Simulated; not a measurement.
Consider the formal exchange of groups at a C–Si bond: `C[SiH](C)OP` + `FC[SiH2][SiH3]` → `CC(F)[SiH2][SiH3]` + `C[SiH2]OP`.

Calculated with an electronic-structure code (gas phase, PBE0-D4/def2-TZVP geometries, no zero-point term in ΔE). CBS: MP2 limit from def2 TZ/QZ plus the TZ coupled-cluster correction, frozen cores. DFT in def2-TZVPP. Each species was taken in one conformer, which may not be the lowest.

| level | ΔE (kcal/mol) |
| --- | --- |
| r2SCAN-D4 | 9.1 |
| ωB97X-V | 8.3 |
| B2PLYP | 8.6 |
| r2SCAN | 9.1 |
| PBE0 | 8.9 |
| HF/def2-TZVPP | 7.9 |
| CCSD(T)/def2-TZVPP | 8.4 |
| MP2/CBS(def2) | 9.0 |

(1) What does CCSD(T)/CBS give? (Estimate.)

Largest T1 diagnostic among the species: 0.012.

## Answers

(1) Computed: +8.6 kcal/mol. The listed levels differ from it by 0.5, -0.3, 0.0, 0.5, 0.3, -0.7, -0.2, 0.4 kcal/mol.

CCSD(T)/CBS has its own doubt, a few kJ/mol and more with outer-core shells, so smaller differences from it don't rank the levels.

Wall-clock times of runs on species here: CCSD(T)/def2-TZVPP single point (4 runs), 74 s to 12 min each. They ran on 4 threads of various AMD EPYC and Arm Neoverse processors. Shared hosts; development build.
